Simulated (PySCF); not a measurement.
## [Cu(NCH)5]2+: apical angle as a parameter

The complex [Cu(NCH)5]2+ (charge +2) contains Cu(II), shell d9. The structure is a model geometry with rigid ligands and bond lengths from ionic radii, not a minimum; coordination square pyramidal, point group C4v, metal–donor distances 2.09 Å.

```
16

Cu    0.0000    0.0000    0.0000
N     0.0000    0.0000    2.0900
C     0.0000    0.0000    3.2400
H     0.0000    0.0000    4.3200
N     2.0582    0.0000   -0.3629
C     3.1908    0.0000   -0.5626
H     4.2544    0.0000   -0.7502
N    -2.0582    0.0000   -0.3629
C    -3.1908    0.0000   -0.5626
H    -4.2544    0.0000   -0.7502
N     0.0000    2.0582   -0.3629
C     0.0000    3.1908   -0.5626
H     0.0000    4.2544   -0.7502
N     0.0000   -2.0582   -0.3629
C     0.0000   -3.1908   -0.5626
H     0.0000   -4.2544   -0.7502
```

Method (PySCF 2.14, density fitting): CASSCF(9,5) with orbitals averaged over all microstates of the shell, strongly contracted NEVPT2 on the averaged canonical orbitals; basis x2c-TZVPall on the metal, x2c-SVPall elsewhere; spin-free X2C; gas phase; spin-orbit coupling by state interaction with the mean-field operator over all roots.

The angle between the apical bond and the four basal bonds is varied.

```json
{"apical angle": "90.0°", "group": "C4v", "ground": "2B1", "next state (NEVPT2) / cm⁻¹": "2A1 6039", "orbital energies above the lowest (NEVPT2 fit) / cm⁻¹": "0 0 1045 4878 10916", "μeff(300 K) / μB": "2.03"}
{"apical angle": "95.0°", "group": "C4v", "ground": "?", "next state (NEVPT2) / cm⁻¹": "?", "orbital energies above the lowest (NEVPT2 fit) / cm⁻¹": "?", "μeff(300 K) / μB": "?"}
{"apical angle": "100.0°", "group": "C4v", "ground": "2B1", "next state (NEVPT2) / cm⁻¹": "2A1 6084", "orbital energies above the lowest (NEVPT2 fit) / cm⁻¹": "0 0 374 3730 9814", "μeff(300 K) / μB": "2.05"}
{"apical angle": "105.0°", "group": "C4v", "ground": "2B1", "next state (NEVPT2) / cm⁻¹": "2A1 5868", "orbital energies above the lowest (NEVPT2 fit) / cm⁻¹": "0 263 263 3123 8991", "μeff(300 K) / μB": "2.07"}
{"apical angle": "110.0°", "group": "C4v", "ground": "2B1", "next state (NEVPT2) / cm⁻¹": "2A1 5494", "orbital energies above the lowest (NEVPT2 fit) / cm⁻¹": "0 1044 1044 2932 8426", "μeff(300 K) / μB": "2.10"}
```

Task: Fill in the row at 95.0°.

Result: ground: 2B1; next state (NEVPT2) / cm⁻¹: 2A1 6139; orbital energies above the lowest (NEVPT2 fit) / cm⁻¹: 0 0 820 4422 10561; μeff(300 K) / μB: 2.03.

The geometry is a model, and the complex may not exist in this form. NEVPT2 lifts 2B2 from 6807 to 9440 cm⁻¹; on the d shell alone such lifts tend to overshoot.

Run times: 5 timed runs behind this (inputs of 16 atoms) took 21 to 25 s of wall time each (median 22 s), on one thread of Arm Neoverse V1. The hosts were shared with other jobs, which can slow a run.
